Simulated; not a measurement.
C17H13F9O3S2⁻, that is methyldiphenylsulfonium nonaflate with one electron more. The state is a doublet with charge -1. Geometry r2SCAN-D4/def2-SVP, that of the neutral singlet; atoms count from 1.

Cartesian coordinates in Å:
```
C -2.239 1.255 0.945
S -1.190 0.064 0.073
C -0.712 -1.069 1.366
C -1.589 -1.569 2.338
C -1.080 -2.408 3.331
C 0.284 -2.725 3.354
C 1.149 -2.203 2.387
C 0.656 -1.364 1.384
C -2.406 -0.809 -0.931
C -2.876 -2.101 -0.679
C -3.774 -2.675 -1.585
C -4.188 -1.965 -2.716
C -3.690 -0.681 -2.963
C -2.781 -0.096 -2.080
H -3.106 0.752 1.391
H -2.519 1.993 0.182
H -1.574 1.728 1.678
H -2.652 -1.315 2.326
H -1.751 -2.808 4.096
H 0.676 -3.376 4.140
H 2.217 -2.435 2.417
H 1.320 -0.915 0.641
H -2.541 -2.663 0.195
H -4.148 -3.686 -1.402
H -4.891 -2.422 -3.418
H -3.995 -0.133 -3.859
H -2.347 0.893 -2.273
O 1.033 4.048 -0.629
S 0.529 2.675 -0.609
O 0.593 1.966 0.706
O -0.745 2.426 -1.344
C 1.755 1.707 -1.640
F 1.505 0.376 -1.503
F 1.577 2.025 -2.936
C 3.256 1.937 -1.343
F 3.592 3.177 -1.720
F 3.946 1.052 -2.114
C 3.727 1.727 0.117
F 3.338 2.760 0.870
F 3.205 0.578 0.610
C 5.267 1.600 0.256
F 5.586 1.692 1.549
F 5.692 0.422 -0.198
F 5.887 2.573 -0.409
```

Single mean-field runs in def2-TZVP are fitted with def2-universal-jkfit. The highest occupied level of the charge -1 doublet lies above zero (up to 0.54 eV). By energy differences its removal costs 0.80 eV (vertical, to the charge 0 singlet, at PBE0-D4/def2-TZVP); self-interaction error and the lack of diffuse functions both raise the level.

Problem. Estimate the Mulliken populations of the heavy atoms from the PBE0/def2-TZVP orbitals of the program.

Solution. 
```
atom  charge (e)  spin (α − β)
  C1       -0.39          0.08
  S2        0.19          0.12
  C3        0.14          0.12
  C4       -0.33          0.24
  C5       -0.10         -0.10
  C6       -0.17          0.25
  C7       -0.18          0.04
  C8       -0.13          0.02
  C9        0.13          0.06
 C10       -0.20          0.01
 C11       -0.13          0.02
 C12       -0.15          0.13
 C13       -0.12         -0.04
 C14       -0.26          0.11
 O28       -0.48          0.00
 S29        0.82          0.00
 O30       -0.52          0.00
 O31       -0.53          0.00
 C32        0.25          0.00
 F33       -0.16          0.00
 F34       -0.15          0.00
 C35        0.25          0.00
 F36       -0.14          0.00
 F37       -0.17          0.00
 C38        0.28          0.00
 F39       -0.13          0.00
 F40       -0.15          0.00
 C41        0.41          0.00
 F42       -0.14          0.00
 F43       -0.14          0.00
 F44       -0.14          0.00
```
Mulliken values and Mayer orders depend strongly on the basis.

Problem. Where does the spin sit?

Solution. Summed by element: C 0.93, S 0.13, H -0.05, O 0.00, F 0.00, of 1 unpaired in all. Largest on single atoms: C6 0.25, C4 0.24, C12 0.13.

Problem. And the Mayer bond orders between bonded heavy atoms (over 0.3)?

Solution. C1–S2 0.89 (1.81 Å); S2–C3 1.09 (1.78 Å); S2–C9 0.97 (1.80 Å); C3–C4 1.17 (1.40 Å); C3–C8 1.31 (1.40 Å); C4–C5 1.47 (1.40 Å); C5–C6 1.40 (1.40 Å); C6–C7 1.26 (1.40 Å); C7–C8 1.51 (1.40 Å); C9–C10 1.36 (1.40 Å); C9–C14 1.31 (1.40 Å); C10–C11 1.47 (1.40 Å); C11–C12 1.34 (1.40 Å); C12–C13 1.40 (1.40 Å); C13–C14 1.45 (1.40 Å); O28–S29 1.85 (1.46 Å); S29–O30 1.63 (1.50 Å); S29–O31 1.65 (1.49 Å); S29–C32 0.81 (1.87 Å); C32–F33 1.06 (1.36 Å); C32–F34 1.09 (1.35 Å); C32–C35 0.95 (1.55 Å); C35–F36 1.13 (1.34 Å); C35–F37 1.08 (1.36 Å); C35–C38 0.94 (1.55 Å); C38–F39 1.13 (1.34 Å); C38–F40 1.07 (1.35 Å); C38–C41 0.95 (1.55 Å); C41–F42 1.16 (1.33 Å); C41–F43 1.18 (1.33 Å); C41–F44 1.17 (1.33 Å).
